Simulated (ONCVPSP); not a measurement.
# americium (Am): one change to an ONCV potential, before and after

| Property | Result |
| --- | --- |
| Element | americium (Am) |
| Generator | ONCVPSP 4.0.1 |
| Type | optimised norm-conserving Vanderbilt (ONCV) |
| Functional | LDA (Perdew-Zunger) |
| Relativity | scalar-relativistic |
| Frozen core | [Xe] 4f14 5d10 6s2 |
| Valence charge | 15 |
| Reference configuration | 5f7 6p6 6d1 7s1 |
| Partial waves | 7s: rc 2.60 bohr, ncon 3, nbas 7, qcut 2.4 1/bohr, 1 projector; 6p: rc 2.75 bohr, ncon 5, nbas 9, qcut 6.3 1/bohr, 2 projectors, debl 1.5 Ha; 6d: rc 4.00 bohr, ncon 4, nbas 8, qcut 4.1 1/bohr, 2 projectors, debl 1.7 Ha; 5f: rc 1.10 bohr, ncon 5, nbas 9, qcut 10.2 1/bohr, local |
| Local potential | the f channel |
| Core correction | none |

Change: f: qcut 12.

Cutoffs: the cutoffs (Ha) at which the residual kinetic energy of the hardest occupied pseudo-wave falls to 1 and 0.1 mHa per electron; they do not see the model core or the augmentation charge, which bear on the density cutoff. Errors are all-electron minus pseudo energies relative to the spin-unpolarised reference configuration.

Q: How do hardness, ghosts and transferability respond?

A: The potential gets softer (209 Ha and 268 Ha → 69 Ha and 168 Ha); both files keep a bound ghost (p, s); of the 3 tests that both files solve, the error grows in 1 and shrinks in 0 by more than 15 % and 0.3 meV (median size 5.0 → 5.6 meV); the range in which the d phases agree widens (upper end 2.4 → 4.2).

| quantity | base | changed |
| --- | --- | --- |
| cutoff, loose | 209 Ha | 69 Ha |
| cutoff, tight | 268 Ha | 168 Ha |
| loose cutoff by channel | s 6.1 Ha, p 11 Ha, d 4.5 Ha, f 209 Ha | s 6.1 Ha, p 11 Ha, d 4.5 Ha, f 69 Ha |
| bound ghosts | s, p | s, p |
| GHOST(+) flags under 300 eV | none | none |
| tests with a reliable result | 3 of 4 | 3 of 4 |
| error for 5f7 6p6 6d0 7s2, meV [ΔE -2.75 eV] | +5.0 | +5.6 |
| error for 5f7 6p6 6d0 7s1, meV [ΔE 3.90 eV] | +1.6 | +5.0 |
| error for 5f8 6p6 6d0 7s0, meV [ΔE 5.55 eV] | -161 | -144 |
| s: phases at 2.64 bohr within 0.05 rad from the reference energy up to (Ha; the scan ends near 5) | 0.5 | 0.1 |
| p: phases at 2.78 bohr within 0.05 rad from the reference energy up to (Ha; the scan ends near 5) | 4.4 | 4.2 |
| d: phases at 4.06 bohr within 0.05 rad from the reference energy up to (Ha; the scan ends near 5) | 2.4 | 4.2 |
| f: phases at 1.11 bohr within 0.05 rad from the reference energy up to (Ha; the scan ends near 5) | to the end of the scan | to the end of the scan |

 A true bound ghost makes a file unfit for plane-wave use even where its test errors are small: the radial tests pick states by their node count and pass the ghost by.

The phases are scanned on a grid, which can step over a narrow ghost, so a range of agreement may be shorter than given.

Two timed runs behind this needed 6.3 s of wall time each, on one thread (processor not recorded).
